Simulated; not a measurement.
Polarisability of the nobelium ion No+, [Rn] 5f14 7s1, at imaginary frequency. All-electron calculation, scalar-relativistic Kohn-Sham, LDA (Slater exchange, Perdew-Wang correlation), spin-polarised, spherical densities, finite nucleus; open shells are filled with parallel spins first (spin-orbit coupling, left out, can overturn this in heavy ions); Fermi nuclear charge, rms radius 5.9 fm (estimated from 0.836 A^(1/3) + 0.57 fm). Program: a radial shooting solver on a logarithmic mesh with Libxc functionals. Response by self-consistent Sternheimer equations with the Hartree and adiabatic LDA kernel, the relativistic mass of each level held fixed and spin-orbit coupling left out.

w (hartree),alpha1(iw) (bohr^3),alpha2(iw) (bohr^5)
0.00266,41.61,549.3
0.0143,41.41,545.1
0.0360,40.35,522.7
0.0697,37.32,463.5
0.118,31.64,367.4
0.186,24.32,263.2
0.280,17.46,176.9
0.413,12.29,113.8
0.605,8.740,70.51
0.892,6.222,42.17
1.35,4.255,24.11
2.12,2.643,12.70
3.59,1.392,5.711
6.94,0.5481,1.924
17.5,0.1232,0.3643

Static values: alpha1 = 41.62 bohr^3 (6.167 angstrom^3; uncoupled 66.13), alpha2 = 549.5 bohr^5, alpha3 = 5664 bohr^7. C6 = 341.7, C8 = 18590, triple-dipole C9 = 9273 atomic units. One-pole (London) frequency 4 C6 / (3 alpha1^2) = 0.263 hartree, against 0.382 for minus the highest occupied eigenvalue.

Cost: the calculation behind this took 4.7 s on one thread (processor not recorded).
